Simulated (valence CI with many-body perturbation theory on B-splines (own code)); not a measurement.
**Forbidden lines of Cn CVIII**

Computed by valence CI with perturbative core correlation (CI+MBPT): three valence electrons over a frozen Dirac-Fock core [He], a basis of 11 s, 11 p, 10 d, 8 f, 5 g, 2 h functions for each j, with the one-electron correlation potential Σ1 (screened to all orders), the two-electron term Σ2, the three-electron term Σ3, Breit, model QED; selected single and double excitations, second order for the rest, scaled by the run's own slope (own B-spline code, finite nucleus).

No measured spectrum was set against this ion. As an estimate, large intervals hold to a few tenths of a per cent, small ones and those within an open d or f shell to about a per cent. The start configuration was taken from a lighter ion of the sequence.

Lines 51 to 100 of 120 in falling wavelength, among levels below 48863 eV, chosen from the decays that carry over 1 % of a level's rate. Wavelengths and rates use the calculated energies. Electric multipoles are in the length gauge, E1 and E2 with the static RPA response of the core. S is in atomic units (e²a₀⁴ for E2 and M2, e²a₀⁶ for E3), for M1 in squared Bohr magnetons. Weak lines are less certain than strong ones. Lines between different terms over intervals too small for the method are left out, as are lines whose strength nearly cancels. The highest levels of a list are the least certain.

Levels are named by their leading jj configuration (3d3/2^4 stands for four electrons in 3d with j = 3/2), which in mixed levels can hold well under half, so a name can repeat and another be missing. Letters in brackets count levels of one name in rising energy.

```csv
λ vac (Å),Upper,Lower,Type,A (s⁻¹),S (a.u.)
0.3587,(2s^2 3p3/2) J=3/2,(2s^2 2p1/2) J=1/2,E2,2.43e+13,5.16e-07
0.3587,(2s^2 3p3/2) J=3/2,(2s^2 2p1/2) J=1/2,M1,3.87e+12,2.65e-02
0.3587,(2s 2p3/2 3p3/2) J=3/2 [a],(2s 2p1/2 2p3/2) J=5/2,E2,1.79e+13,3.79e-07
0.3586,(2s 2p3/2 3p3/2) J=7/2,(2s 2p1/2 2p3/2) J=3/2 [a],E2,1.50e+13,6.34e-07
0.3584,(2s 2p3/2 3p3/2) J=5/2 [a],(2s 2p1/2 2p3/2) J=5/2,E2,1.45e+13,4.58e-07
0.3582,(2s 2p3/2 3p3/2) J=1/2 [b],(2s 2p1/2 2p3/2) J=3/2 [b],E2,2.13e+13,2.24e-07
0.3550,(2s 2p1/2 3d3/2) J=3/2 [a],(2s^2 2p1/2) J=1/2,E2,5.81e+13,1.17e-06
0.3549,(2p1/2 2p3/2 3d3/2) J=5/2 [a],(2s 2p1/2 2p3/2) J=1/2,E2,5.40e+13,1.63e-06
0.3547,(2p1/2 2p3/2 3d3/2) J=7/2,(2s 2p1/2 2p3/2) J=3/2 [b],E2,1.06e+14,4.26e-06
0.3547,(2s^2 5g7/2) J=7/2,(2s 2p1/2 2p3/2) J=3/2 [b],E2,6.87e+12,2.75e-07
0.3546,(2s 2p1/2 3d3/2) J=5/2,(2s^2 2p1/2) J=1/2,E2,1.66e+14,4.99e-06
0.3544,(2p1/2^2 3d3/2) J=3/2,(2s 2p1/2^2) J=1/2,E2,2.14e+14,4.28e-06
0.3541,(2s 2p3/2 3d3/2) J=7/2,(2s^2 2p3/2) J=3/2,E2,1.57e+14,6.26e-06
0.3533,(2p1/2 2p3/2 3d3/2) J=5/2 [a],(2s 2p1/2 2p3/2) J=5/2,E2,7.14e+13,2.11e-06
0.3532,(2p1/2 2p3/2 3d3/2) J=7/2,(2s 2p1/2 2p3/2) J=5/2,E2,8.17e+13,3.21e-06
0.3529,(2p1/2 2p3/2 3d3/2) J=5/2 [a],(2s 2p1/2 2p3/2) J=3/2 [a],E2,8.07e+13,2.37e-06
0.3529,(2p1/2 2p3/2 3d3/2) J=3/2 [b],(2s 2p1/2 2p3/2) J=5/2,E2,1.82e+14,3.57e-06
0.3529,(2p1/2 2p3/2 3d3/2) J=3/2 [a],(2s 2p1/2 2p3/2) J=3/2 [a],E2,1.60e+14,3.13e-06
0.3528,(2p1/2 2p3/2 3d3/2) J=7/2,(2s 2p1/2 2p3/2) J=3/2 [a],E2,1.60e+13,6.26e-07
0.3527,(2p1/2 2p3/2 3d3/2) J=1/2 [a],(2s 2p1/2 2p3/2) J=3/2 [a],E2,1.94e+14,1.89e-06
0.3527,(2p1/2 2p3/2 3d3/2) J=1/2 [b],(2s 2p1/2 2p3/2) J=5/2,E2,2.09e+14,2.03e-06
0.3522,(2p1/2^2 5f5/2) J=5/2,(2p1/2^2 2p3/2) J=3/2,E2,1.38e+13,4.01e-07
0.3522,(2s 2p3/2 3d3/2) J=1/2 [b],(2s^2 2p3/2) J=3/2,E2,1.57e+14,1.52e-06
0.3519,(2s 2p1/2 5f7/2) J=7/2 [a],(2s 2p1/2 2p3/2) J=3/2 [b],E2,1.50e+13,5.77e-07
0.3516,(2s 2p1/2 5f7/2) J=5/2,(2s 2p1/2 2p3/2) J=1/2,E2,3.67e+13,1.06e-06
0.3516,(2s 2p1/2 5f7/2) J=7/2 [b],(2s 2p1/2 2p3/2) J=3/2 [b],E2,3.14e+13,1.20e-06
0.3516,(2s 2p1/2 5f7/2) J=5/2,(2s 2p1/2 2p3/2) J=3/2 [b],E2,1.21e+13,3.48e-07
0.3515,(2p1/2^2 5f7/2) J=7/2,(2p1/2^2 2p3/2) J=3/2,E2,5.70e+13,2.19e-06
0.3510,(2s 2p3/2 3d5/2) J=9/2,(2s 2p1/2 2p3/2) J=5/2,M2,2.09e+12,9.96e-08
0.3510,(2s 2p3/2 3d5/2) J=9/2,(2s 2p1/2 2p3/2) J=5/2,E3,3.08e+11,6.44e-09
0.3507,(2s 2p3/2 3d5/2) J=9/2,(2s 2p1/2 2p3/2) J=3/2 [a],E3,6.65e+11,1.38e-08
0.3501,(2s 2p1/2 5f7/2) J=7/2 [a],(2s 2p1/2 2p3/2) J=3/2 [a],E2,4.78e+13,1.80e-06
0.3501,(2s 2p1/2 5f7/2) J=9/2,(2s 2p1/2 2p3/2) J=5/2,E2,6.67e+13,3.13e-06
0.3500,(2s 2p1/2 5f7/2) J=7/2 [b],(2s 2p1/2 2p3/2) J=5/2,E2,1.61e+13,6.06e-07
0.3497,(2s^2 5f7/2) J=7/2,(2s^2 2p3/2) J=3/2,E2,6.58e+13,2.46e-06
0.3497,(2s 2p1/2 5f7/2) J=7/2 [b],(2s 2p1/2 2p3/2) J=3/2 [a],E2,1.40e+13,5.24e-07
0.3478,(2p1/2 2p3/2 3d5/2) J=3/2 [a],(2s 2p1/2 2p3/2) J=1/2,E2,8.72e+13,1.59e-06
0.3478,(2p1/2 2p3/2 3d5/2) J=5/2 [a],(2s 2p1/2 2p3/2) J=3/2 [b],E2,1.05e+14,2.87e-06
0.3475,(2s 2p1/2 3d5/2) J=5/2 [b],(2s^2 2p1/2) J=1/2,E2,2.22e+14,6.04e-06
0.3475,(2p1/2^2 3d5/2) J=5/2,(2s 2p1/2^2) J=1/2,E2,2.13e+14,5.78e-06
0.3474,(2s 2p1/2 3d5/2) J=3/2,(2s^2 2p1/2) J=1/2,E2,2.65e+14,4.80e-06
0.3473,(2p1/2 2p3/2 3d5/2) J=3/2 [b],(2s 2p1/2 2p3/2) J=3/2 [b],E2,1.14e+14,2.06e-06
0.3472,(2p1/2 2p3/2 3d5/2) J=1/2,(2s 2p1/2 2p3/2) J=3/2 [b],E2,1.87e+14,1.68e-06
0.3472,(2s 2p3/2 3d5/2) J=5/2 [a],(2s^2 2p3/2) J=3/2,E2,1.38e+14,3.73e-06
0.3469,(2s 2p3/2 3d5/2) J=3/2 [a],(2s^2 2p3/2) J=3/2,E2,2.57e+14,4.61e-06
0.3466,(2s 2p3/2 3d5/2) J=1/2,(2s^2 2p3/2) J=3/2,E2,2.65e+14,2.37e-06
0.3465,(2p1/2 2p3/2 3d5/2) J=7/2 [a],(2s 2p1/2 2p3/2) J=5/2,E2,1.60e+13,5.73e-07
0.3464,(2p1/2 2p3/2 3d5/2) J=9/2,(2s 2p1/2 2p3/2) J=5/2,E2,2.13e+14,9.51e-06
0.3462,(2p1/2 2p3/2 3d5/2) J=7/2 [a],(2s 2p1/2 2p3/2) J=3/2 [a],E2,1.94e+14,6.88e-06
0.3457,(2s 2p3/2 3d5/2) J=7/2 [b],(2s^2 2p3/2) J=3/2,E2,1.51e+14,5.33e-06
```

The calculation behind this took 1.7 min of wall time on one thread of Arm Neoverse V1. The host was shared, so the time is rough.
